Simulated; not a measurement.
Program: an electronic-structure code. Geometries: PBE0-D4/def2-TZVP. ΔE: electronic, gas phase. CCSD(T)/CBS is the MP2 limit (def2-TZVPP, def2-QZVPP) plus CCSD(T) − MP2 in def2-TZVPP, frozen cores. This one scheme is used for every species. Functionals use def2-TZVPP. B3LYP here is the variant with VWN-RPA as its local correlation; programs differ in this. Each species was taken in one conformer, which may not be the lowest.

`C=C[Si](N)(N)O` + H–F → `C=C[Si](N)(O)F` + NH₃  (ligand exchange at the Si–N bond)

```json
{"level": "PBE-D4", "ΔE (kJ/mol)": "-88.3", "difference from CCSD(T)/CBS": "2.2"}
{"level": "r2SCAN-D4", "ΔE (kJ/mol)": "-97.0", "difference from CCSD(T)/CBS": "-6.5"}
{"level": "PBE0-D4", "ΔE (kJ/mol)": "-88.8", "difference from CCSD(T)/CBS": "1.7"}
{"level": "B3LYP-D4", "ΔE (kJ/mol)": "-94.5", "difference from CCSD(T)/CBS": "-4.0"}
{"level": "ωB97X-V", "ΔE (kJ/mol)": "-94.9", "difference from CCSD(T)/CBS": "-4.4"}
{"level": "ωB97M-V", "ΔE (kJ/mol)": "-94.0", "difference from CCSD(T)/CBS": "-3.5"}
{"level": "B2PLYP", "ΔE (kJ/mol)": "-97.6", "difference from CCSD(T)/CBS": "-7.1"}
{"level": "PBE", "ΔE (kJ/mol)": "-92.7", "difference from CCSD(T)/CBS": "-2.2"}
{"level": "r2SCAN", "ΔE (kJ/mol)": "-98.3", "difference from CCSD(T)/CBS": "-7.8"}
{"level": "PBE0", "ΔE (kJ/mol)": "-92.6", "difference from CCSD(T)/CBS": "-2.1"}
{"level": "B3LYP", "ΔE (kJ/mol)": "-101.3", "difference from CCSD(T)/CBS": "-10.8"}
{"level": "CCSD/def2-TZVPP", "ΔE (kJ/mol)": "-93.7", "difference from CCSD(T)/CBS": "-3.2"}
{"level": "CCSD(T)/def2-TZVPP", "ΔE (kJ/mol)": "-91.3", "difference from CCSD(T)/CBS": "-0.8"}
{"level": "HF/def2-QZVPP", "ΔE (kJ/mol)": "-110.3", "difference from CCSD(T)/CBS": "-19.8"}
{"level": "MP2/CBS(def2)", "ΔE (kJ/mol)": "-87.0", "difference from CCSD(T)/CBS": "3.5"}
{"level": "CCSD/CBS(def2)", "ΔE (kJ/mol)": "-92.8", "difference from CCSD(T)/CBS": "-2.3"}
{"level": "CCSD(T)/CBS", "ΔE (kJ/mol)": "-90.5", "difference from CCSD(T)/CBS": "0"}
```

Largest T1 diagnostic among the species: 0.011.

The D4 term adds +6.8 kJ/mol with B3LYP and +3.8 kJ/mol with PBE0; it sums over pairs of atoms, weighted by their polarisabilities, and B3LYP, whose exchange is more repulsive, gets the larger term. In def2-TZVPP, CCSD(T) changes the Hartree–Fock value by +17.5 kJ/mol (the triples alone add +2.4 kJ/mol) and MP2 changes it by +21.0 kJ/mol.

CCSD(T)/CBS has its own doubt, a few kJ/mol and more with outer-core shells, so smaller differences from it don't rank the levels.

Wall times of runs on species here (2 to 14 atoms): B97M-V/def2-TZVPP single point (3 runs), 0.45 to 12 s each on 2 to 4 threads; r2SCAN-D4/def2-TZVPP single point (4 runs), 0.5 to 6.5 s each on 2 to 4 threads, plus one NVIDIA H100 GPU for one of the runs; CCSD(T)/def2-TZVPP single point (4 runs), 0.25 s to 6.5 min each on 2 to 4 threads, plus one NVIDIA H100 GPU for one of the runs; PBE0-D4/def2-TZVP relaxation (4 runs), 0.76 to 55 s each on 2 to 4 threads, plus one NVIDIA H100 GPU for one of the runs. The processor was AMD EPYC 7R13 (where recorded). Some hosts and some GPUs were shared, so the times are rough. The program was a development build.
